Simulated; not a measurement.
Am+, 94 electrons, occupied as [Xe] 4f14 5d10 5f7 6s1 6p6 7s1 6f1 (not the ground configuration).

Calculated with a radial shooting solver on a logarithmic mesh with Libxc functionals: Dirac Kohn-Sham, BP86, spin-unpolarised, spherical densities, finite nucleus; open shells are shared between the two j in proportion to 2j + 1; Fermi nuclear charge, rms radius 5.9048 fm.

Energy parts (eV):
total: -829854.72
kinetic: 1032924.33
electron-nucleus: -2155777.82
Hartree: 306892.32
exchange-correlation: -13893.55

Orbitals (lengths in bohr, moments of r in powers of bohr):
| orbital | occ. | eigenvalue (eV) | <r> | small-component weight |
|---|---|---|---|---|
| 1s1/2 | 2 | -125105.7 | 0.01302 | 1.37e-01 |
| 2s1/2 | 2 | -23666.15 | 0.05379 | 3.26e-02 |
| 2p1/2 | 2 | -22876.84 | 0.04332 | 3.28e-02 |
| 2p3/2 | 4 | -18381.23 | 0.05397 | 2.73e-02 |
| 3s1/2 | 2 | -6046.254 | 0.1402 | 1.12e-02 |
| 3p1/2 | 2 | -5679.673 | 0.1314 | 1.12e-02 |
| 3p3/2 | 4 | -4635.173 | 0.1505 | 9.60e-03 |
| 3d3/2 | 4 | -4049.665 | 0.1295 | 9.50e-03 |
| 3d5/2 | 6 | -3841.592 | 0.1351 | 9.10e-03 |
| 4s1/2 | 2 | -1579.526 | 0.3039 | 4.13e-03 |
| 4p1/2 | 2 | -1411.291 | 0.3015 | 4.03e-03 |
| 4p3/2 | 4 | -1134.603 | 0.3387 | 3.41e-03 |
| 4d3/2 | 4 | -865.7054 | 0.3341 | 3.20e-03 |
| 4d5/2 | 6 | -815.3495 | 0.3451 | 3.05e-03 |
| 4f5/2 | 6 | -461.4871 | 0.3313 | 2.71e-03 |
| 4f7/2 | 8 | -448.0033 | 0.3367 | 2.65e-03 |
| 5s1/2 | 2 | -366.0387 | 0.6270 | 1.37e-03 |
| 5p1/2 | 2 | -298.8826 | 0.6494 | 1.27e-03 |
| 5p3/2 | 4 | -230.8606 | 0.7291 | 1.05e-03 |
| 5d3/2 | 4 | -132.0340 | 0.8087 | 8.50e-04 |
| 5d5/2 | 6 | -121.8990 | 0.8365 | 8.01e-04 |
| 6s1/2 | 1 | -65.1783 | 1.377 | 3.35e-04 |
| 6p1/2 | 2 | -45.3685 | 1.530 | 2.70e-04 |
| 6p3/2 | 4 | -34.1803 | 1.765 | 2.03e-04 |
| 5f5/2 | 3 | -17.8164 | 1.254 | 3.88e-04 |
| 5f7/2 | 4 | -16.5769 | 1.290 | 3.70e-04 |
| 7s1/2 | 1 | -13.0626 | 3.372 | 5.80e-05 |
| 6d3/2 | 0 | -12.5957 | 2.544 | 9.40e-05 |
| 6d5/2 | 0 | -11.7762 | 2.662 | 8.55e-05 |
| 7p1/2 | 0 | -8.9939 | 4.058 | 3.99e-05 |
| 7p3/2 | 0 | -7.5886 | 4.643 | 3.12e-05 |
| 6f5/2 | 0.428571 | -2.5953 | 7.972 | 7.73e-06 |
| 6f7/2 | 0.571429 | -2.5831 | 8.024 | 7.85e-06 |

The highest occupied level is 6f7/2 at -2.583 eV. The configuration is held as typed, so some empty levels lie below it. Summed over all electrons, <r^2> = 136.4 bohr^2, which gives a Langevin (diamagnetic) susceptibility term of -108 x 10^-6 cm^3/mol. The density falls to 0.001 e/bohr^3 at r = 4.56 bohr. The electron density at the nucleus is 7.884e+06 e/bohr^3.

Timing: the run behind this needed 0.23 s (wall time) on one thread of Arm Neoverse V2. The host was shared with other jobs, which can slow a run.
